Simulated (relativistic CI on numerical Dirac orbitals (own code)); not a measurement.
# Radial parameters of No66+

Method of calculation: Dirac-Coulomb-Breit CI, separate exchange-only KLI orbitals for each configuration, a model potential for QED, unscaled Slater integrals (own radial code, finite nucleus).

Slater integrals F^k, G^k are unscaled and averaged over j, outside the closed core [Ar] 3d10; ζ comes from projecting the Hamiltonian with its Breit term on Σ l·s of the shell.

- 4s2 4p5 4d: ζ(4p) = 2.8915e+06, F^2(4p,4d) = 377580, G^1(4p,4d) = 461020, G^3(4p,4d) = 296180, ζ(4d) = 333840 cm⁻¹; <r>(4p) = 0.2611, <r^2>(4p) = 0.07768, <r>(4d) = 0.261, <r^2>(4d) = 0.07809 (bohr units).
- 4s2 4p5 4f: ζ(4p) = 2.8862e+06, F^2(4p,4f) = 388520, G^2(4p,4f) = 287340, G^4(4p,4f) = 215990, ζ(4f) = 73538 cm⁻¹; <r>(4p) = 0.2612, <r^2>(4p) = 0.07776, <r>(4f) = 0.2373, <r^2>(4f) = 0.06331 (bohr units).
- 4s 4p6 4d: G^2(4s,4d) = 377150, ζ(4d) = 334910 cm⁻¹; <r>(4s) = 0.2478, <r^2>(4s) = 0.06944, <r>(4d) = 0.261, <r^2>(4d) = 0.07809 (bohr units).

Averages of the first 10 configurations, taken without configuration mixing, which lowers the lowest level and can move excited configurations by several eV; other configurations of the list can lie among them:

```
Configuration  Parity  States  Average energy above the lowest level (eV)
      4s2 4p6    even       1                                         0.3
   4s2 4p5 4d     odd      60                                       507.8
   4s2 4p5 4f    even      84                                       875.3
    4s 4p6 4d    even      20                                      1072.2
    4s 4p6 4f     odd      28                                      1439.9
   4s2 4p5 5s     odd      12                                      1765.5
    4p6 4d 4f     odd     140                                      2515.7
      4p6 4d2    even      45                                      2151.5
      4p5 4d3     odd     720                                      2654.3
   4p5 4d2 4f    even    3780                                      3014.7
```

Time and hardware: the calculation behind this took 1.6 s of wall time on one thread of Intel Xeon Platinum 8375C (Ice Lake). The host was shared with other jobs.
